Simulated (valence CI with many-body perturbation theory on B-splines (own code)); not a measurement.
# E1 line list for Bk XCIII

Level of theory: valence CI with perturbative core correlation (CI+MBPT): three valence electrons over a frozen Dirac-Fock core [He], a basis of 11 s, 11 p, 10 d, 8 f, 5 g, 2 h functions for each j, with the one-electron correlation potential Σ1 (screened to all orders), the two-electron term Σ2, the three-electron term Σ3, Breit, model QED; selected single and double excitations, second order for the rest, scaled by the run's own slope (own B-spline code, finite nucleus).

No measured spectrum was set against this ion. As an estimate, large intervals hold to a few tenths of a per cent, small ones and those within an open d or f shell to about a per cent.

Lines 151 to 200 of 559 in falling wavelength, among levels below 32501 eV, chosen from the strongest by gf and those to the six lowest levels. Wavelengths and rates use the calculated energies. Electric multipoles are in the length gauge, E1 and E2 with the static RPA response of the core. Weak lines are less certain than strong ones. Lines between different terms over intervals too small for the method are left out, as are lines whose strength nearly cancels. The highest levels of a list are the least certain.

Levels are named by their leading jj configuration (3d3/2^4 stands for four electrons in 3d with j = 3/2), which in mixed levels can hold well under half, so a name can repeat and another be missing. Letters in brackets count levels of one name in rising energy.

```
λ vac (nm)                       Upper                          Lower   A (s⁻¹)  log gf  Branch %
    0.4667      (2s 2p1/2 5g7/2) J=9/2         (2s 2p1/2 4f7/2) J=9/2  1.04e+13   -0.47       3.1
    0.4665       (2p1/2^2 5g7/2) J=7/2          (2p1/2^2 4f7/2) J=7/2  1.11e+13   -0.54       3.3
    0.4634          (2s^2 5g9/2) J=9/2             (2s^2 4f7/2) J=7/2  3.02e+14    0.99      92.8
    0.4631  (2s 2p1/2 5g9/2) J=9/2 [a]     (2s 2p1/2 4f7/2) J=7/2 [a]  3.02e+14    0.99      92.8
    0.4631      (2s 2p1/2 5g9/2) J=7/2         (2s 2p1/2 4f7/2) J=5/2  2.92e+14    0.88      89.5
    0.4630  (2s 2p1/2 5g9/2) J=9/2 [b]     (2s 2p1/2 4f7/2) J=7/2 [b]  2.94e+14    0.98      90.4
    0.4630      (2s 2p1/2 5g9/2) J=7/2     (2s 2p1/2 4f7/2) J=7/2 [b]  1.93e+13   -0.30       5.9
    0.4629     (2s 2p1/2 5g9/2) J=11/2         (2s 2p1/2 4f7/2) J=9/2  3.09e+14    1.08      95.1
    0.4629  (2s 2p1/2 5g9/2) J=9/2 [b]         (2s 2p1/2 4f7/2) J=9/2  1.54e+13   -0.31       4.7
    0.4626       (2p1/2^2 5g9/2) J=9/2          (2p1/2^2 4f7/2) J=7/2  3.17e+14    1.01      97.5
    0.4591       (2p1/2^2 5f5/2) J=5/2          (2p1/2^2 4d5/2) J=5/2  1.31e+13   -0.60       2.3
    0.4584  (2s 2p1/2 5f5/2) J=5/2 [a]     (2s 2p1/2 4d5/2) J=5/2 [a]  1.30e+13   -0.61       2.2
    0.4581      (2s 2p1/2 5f5/2) J=7/2         (2s 2p1/2 4d5/2) J=7/2  1.21e+13   -0.51       2.1
    0.4578          (2s^2 5f5/2) J=5/2             (2s^2 4d5/2) J=5/2  1.31e+13   -0.61       2.2
    0.4564  (2s 2p1/2 5g7/2) J=7/2 [a]  (2p1/2 2p3/2 3d5/2) J=5/2 [b]  2.97e+13   -0.13       8.9
    0.4548          (2s^2 5g7/2) J=7/2             (2s^2 4f5/2) J=5/2  2.50e+14    0.79      74.9
    0.4543  (2s 2p1/2 5g7/2) J=7/2 [a]     (2s 2p1/2 4f5/2) J=5/2 [a]  1.63e+14    0.61      48.7
    0.4543      (2s 2p1/2 5g7/2) J=9/2         (2s 2p1/2 4f5/2) J=7/2  2.76e+14    0.93      82.9
    0.4543  (2s 2p1/2 5g7/2) J=7/2 [b]         (2s 2p1/2 4f5/2) J=7/2  2.46e+13   -0.22       7.4
    0.4542  (2s 2p1/2 5g7/2) J=7/2 [b]     (2s 2p1/2 4f5/2) J=5/2 [b]  2.74e+14    0.83      82.0
    0.4542      (2s 2p1/2 5g7/2) J=5/2     (2s 2p1/2 4f5/2) J=5/2 [b]  3.44e+13   -0.19      10.3
    0.4542      (2s 2p1/2 5g7/2) J=5/2         (2s 2p1/2 4f5/2) J=3/2  2.55e+14    0.67      76.1
    0.4539       (2p1/2^2 5g7/2) J=7/2          (2p1/2^2 4f5/2) J=5/2  3.14e+14    0.89      94.1
    0.4538      (2s 2p1/2 5g7/2) J=5/2  (2p1/2 2p3/2 3d5/2) J=3/2 [b]  2.32e+13   -0.37       6.9
    0.4529  (2s 2p1/2 5g7/2) J=7/2 [a]  (2p1/2 2p3/2 3d5/2) J=5/2 [a]  1.20e+14    0.47      36.0
    0.4527       (2p1/2^2 5f7/2) J=7/2          (2p1/2^2 4d5/2) J=5/2  1.93e+14    0.68      34.4
    0.4526      (2s 2p1/2 5f7/2) J=5/2         (2s 2p1/2 4d5/2) J=3/2  1.71e+14    0.50      30.4
    0.4524  (2s 2p1/2 5f7/2) J=7/2 [b]     (2s 2p1/2 4d5/2) J=5/2 [b]  1.76e+14    0.63      31.1
    0.4523      (2s 2p1/2 5f7/2) J=5/2     (2s 2p1/2 4d5/2) J=5/2 [b]  2.07e+13   -0.42       3.7
    0.4521  (2s 2p1/2 5f7/2) J=7/2 [a]     (2s 2p1/2 4d5/2) J=5/2 [a]  1.87e+14    0.66      33.2
    0.4517      (2s 2p1/2 5f7/2) J=9/2         (2s 2p1/2 4d5/2) J=7/2  1.93e+14    0.77      34.1
    0.4516  (2s 2p1/2 5f7/2) J=7/2 [b]         (2s 2p1/2 4d5/2) J=7/2  1.56e+13   -0.42       2.8
    0.4515          (2s^2 5f7/2) J=7/2             (2s^2 4d5/2) J=5/2  1.92e+14    0.67      33.9
    0.4512          (2s^2 5g7/2) J=7/2     (2s 2p3/2 3d5/2) J=5/2 [b]  6.21e+13    0.18      18.6
    0.4501      (2s 2p1/2 5g7/2) J=9/2  (2p1/2 2p3/2 3d5/2) J=7/2 [b]  3.49e+13    0.03      10.5
    0.4496  (2s 2p1/2 5g7/2) J=7/2 [b]  (2p1/2 2p3/2 3d5/2) J=5/2 [b]  1.30e+13   -0.50       3.9
    0.4452  (2s 2p1/2 5g9/2) J=9/2 [a]  (2p1/2 2p3/2 3d5/2) J=7/2 [a]  7.52e+12   -0.65       2.3
    0.4439          (2s^2 5g9/2) J=9/2     (2s 2p3/2 3d5/2) J=7/2 [b]  1.50e+13   -0.35       4.6
    0.4431       (2p1/2^2 5d3/2) J=3/2          (2p1/2^2 4p3/2) J=3/2  2.01e+13   -0.63       4.2
    0.4424      (2s 2p1/2 5d3/2) J=5/2         (2s 2p1/2 4p3/2) J=5/2  1.75e+13   -0.51       3.7
    0.4423  (2s 2p1/2 5d3/2) J=3/2 [a]     (2s 2p1/2 4p3/2) J=3/2 [a]  1.97e+13   -0.64       2.4
    0.4414          (2s^2 5d3/2) J=3/2             (2s^2 4p3/2) J=3/2  1.96e+13   -0.64       1.7
    0.4411     (2s 2p1/2 5g9/2) J=11/2      (2p1/2 2p3/2 3d5/2) J=9/2  7.71e+12   -0.57       2.4
    0.4336      (2s 2p1/2 5f5/2) J=3/2         (2s 2p1/2 4d3/2) J=1/2  1.37e+14    0.19      22.6
    0.4332  (2s 2p1/2 5f5/2) J=5/2 [b]     (2s 2p1/2 4d3/2) J=3/2 [b]  1.49e+14    0.40      25.1
    0.4331      (2s 2p1/2 5f5/2) J=3/2     (2s 2p1/2 4d3/2) J=3/2 [b]  4.39e+13   -0.31       7.3
    0.4330       (2p1/2^2 5f5/2) J=5/2          (2p1/2^2 4d3/2) J=3/2  1.83e+14    0.49      31.6
    0.4326  (2s 2p1/2 5f5/2) J=5/2 [a]     (2s 2p1/2 4d3/2) J=3/2 [a]  1.79e+14    0.48      30.2
    0.4325          (2s^2 5f5/2) J=5/2             (2s^2 4d3/2) J=3/2  1.82e+14    0.49      30.2
    0.4322      (2s 2p1/2 5f5/2) J=7/2         (2s 2p1/2 4d3/2) J=5/2  1.78e+14    0.60      30.5
```

The calculation behind this took 1.8 min (wall time) on one thread of Intel Xeon Platinum 8259CL (Skylake/Cascade Lake). The host was shared with other jobs.
